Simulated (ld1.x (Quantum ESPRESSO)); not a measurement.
# Pseudopotential generation for tantalum: RRKJ, PBE, scalar-relativistic.

ld1.x (Quantum ESPRESSO) 7.5 was run on this input:

```
&input
   title='Ta', zed=73., rel=1, dft='PBE', iswitch=3,
   config='[Xe] 4f14 5d3 6s1 6p1',
   nld=3, rlderiv=2.40, eminld=-7.0, emaxld=5.0, deld=0.02
 /
 &inputp
   pseudotype=2, tm=.false., rho0=0.01, lloc=1,
   nlcc=.false.,
   file_pseudopw='Ta.UPF', file_wfcaegen='ae.wfc', file_wfcncgen='nc.wfc', file_beta='beta', file_chi='chi'
 /
3
5S  1  0   2.00   0.00  1.90  1.90  0.0
5D  3  2   3.00   0.00  1.50  1.50  0.0
5P  2  1   6.00   0.00  2.20  2.20  0.0
 &test
   configts(1)='5s2 5p6 5d3 6s1 6p1'
 /
```

Command:

```bash
ld1.x < Ta.in > Ta.out
```

Resulting log (shortened: banner, matrices, multipoles, cross overlaps and the repeated all-electron block are left out):

```
[... start of the log left out ...]

      Generating local pot.: lloc=1, matching radius rcloc =   2.2000

      Wfc   5S  rcut= 1.886  Estimated cut-off energy=       15.80 Ry
      Using 4 Bessel functions for this wfc, rho(0) = 0.010
      This function has    0 nodes for 0 < r <    1.886

      Wfc   5D  rcut= 1.506  Estimated cut-off energy=      100.96 Ry
      This function has    0 nodes for 0 < r <    1.506

       Warning: n=2, l=0 expected 1 nodes, found 2
       Setting wfc to zero for this iteration
       (This warning will only be printed once per wavefunction)

     ------------------- End of pseudopotential generation -------------------

     Computing logarithmic derivative in   2.40683

       Warning: n=1, l=0 expected 0 nodes, found 1
       Setting wfc to zero for this iteration
       (This warning will only be printed once per wavefunction)

       Warning: n=3, l=2 expected 0 nodes, found 1
       Setting wfc to zero for this iteration
       (This warning will only be printed once per wavefunction)

       Warning: n=3, l=1 expected 1 nodes, found 0
       Setting wfc to zero for this iteration
       (This warning will only be printed once per wavefunction)

 %%%%%%%%%%%%%%%%%%%%%%%%%%%%%%%%%%%%%%%%%%%%%%%%%%%%%%%%%%%%%%%%%%%%%%%%%%%%%%
     Error in routine run_pseudo (1):
     Errors in PS-KS equation
 %%%%%%%%%%%%%%%%%%%%%%%%%%%%%%%%%%%%%%%%%%%%%%%%%%%%%%%%%%%%%%%%%%%%%%%%%%%%%%

     stopping ...
```

The run stopped because the pseudo-atom solver did not find the valence states with the expected number of nodes, which is the usual sign of a ghost state.

The run took about 0.71 s on one core of a shared server CPU.
